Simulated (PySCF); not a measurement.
Order these species by their calculated properties.

Species are written as SMILES; each is one conformer at its optimised geometry, gas phase, non-relativistic unless stated; the electronic structure was computed with PySCF and density fitting.

The conformers computed, where there is a choice (atom-mapped SMILES and torsion angles):
- `[CH3:1][SiH2:2][O:3][SiH2:4][CH2:5][Cl:6]`: C1–Si2–O3–Si4 -46°, Si2–O3–Si4–C5 -39°, O3–Si4–C5–Cl6 62°
- `[O:1]=[C:2]1[CH2:3][O:4][C@@:5]1([F:6])[CH2:7][Cl:8]`: O4–C5–C7–Cl8 64°
- `[CH2:1]=[CH:2][C:3]1=[C:4]([CH2:5][OH:6])[CH2:7]1`: C1–C2–C3–C4 -179°, C3–C4–C5–O6 -156°, H–O6–C5–C4 -44°
- `[SiH3:1][O:2][c:3]1[cH:4][cH:5][cH:6][s:7]1`: Si1–O2–C3–C4 -174°
- `[O:1]=[S:2](=[O:3])(/[CH:4]=[CH:5]\[F:6])[CH2:7][F:8]`: O1–S2–C4–C5 59°, O1–S2–C7–F8 -155°

Question: Rank by smallest rotational constant, lowest first (GFN2-xTB).
A. `C[SiH2]O[SiH2]CCl`
B. `CC(F)F`
C. `O=C1CO[C@@]1(F)CCl`
D. `[SiH3]OC1=CC=CS1`
E. `C=CC1=C(CO)C1`

Answer: A (0.890 GHz), D (0.986 GHz), E (1.113 GHz), C (1.307 GHz), B (5.190 GHz).

Question: Rank by lowest triplet excitation (Tamm–Dancoff), lowest first (TDA PBE0/def2-SVPD at GFN2-xTB geometries).
A. `O=S(/C=C\F)(CF)=O`
B. `C[SiH2]O[SiH2]CCl`
C. `C=CC1=C(CO)C1`
D. `F[C@@]1(CCl)OCC1=O`
E. `CC(F)F`

Answer: C (2.82 eV), D (3.51 eV), A (4.26 eV), B (5.94 eV), E (8.91 eV).

Question: Rank by HOMO–LUMO gap, lowest first (PBE0/def2-SVPD at GFN2-xTB geometries).
A. `O=S(CF)(=O)/C=C\F`
B. `O=C1CO[C@@]1(F)CCl`
C. `C=CC1=C(CO)C1`
D. `CC(F)F`
E. `ClC[SiH2]O[SiH2]C`

Answer: C (5.35 eV), B (6.32 eV), A (7.23 eV), E (8.03 eV), D (10.52 eV).

Q: Give the two extremes of that set in kcal/mol.

A: `C=CC1=C(CO)C1`: 123 kcal/mol; `CC(F)F`: 243 kcal/mol.

Question: Rank by lowest singlet excitation, lowest first (TDDFT PBE0/def2-SVPD at GFN2-xTB geometries).
A. `C[SiH2]O[SiH2]CCl`
B. `CC(F)F`
C. `O=C1CO[C@@]1(F)CCl`
D. `C=CC1=C(CO)C1`
E. `C(=C/F)/S(=O)(CF)=O`

Answer: C (4.12 eV), D (4.98 eV), E (5.86 eV), A (6.60 eV), B (9.25 eV).

Q: By how much do the two ends of that ranking differ?

A: By 5.13 eV, between `CC(F)F` and `O=C1CO[C@@]1(F)CCl`.

Question: Rank by static isotropic polarisability, highest first (PBE0/def2-SVPD at GFN2-xTB geometries).
A. `CC(F)F`
B. `C[SiH2]O[SiH2]CCl`
C. `O=C1CO[C@@]1(F)CCl`
D. `C1(C=C)CC=1CO`

Answer: B (91.2 au), D (82.3 au), C (65.0 au), A (28.9 au).

Question: Rank by HOMO energy, highest first (PBE0/def2-SVPD at GFN2-xTB geometries).
A. `C[SiH2]O[SiH2]CCl`
B. `C=CC1=C(CO)C1`
C. `O=C1CO[C@@]1(F)CCl`
D. `CC(F)F`
E. `O=S(=O)(/C=C\F)CF`

Answer: B (-6.50 eV), A (-7.98 eV), C (-8.18 eV), E (-8.78 eV), D (-9.75 eV).

Run times: 6 timed runs behind this (inputs of 8 to 15 atoms) took 6.4 to 43 s of wall time each (median 33 s), on one thread of Arm Neoverse N1 or Arm Neoverse V1 (where recorded). Some hosts were shared, so the times are rough.
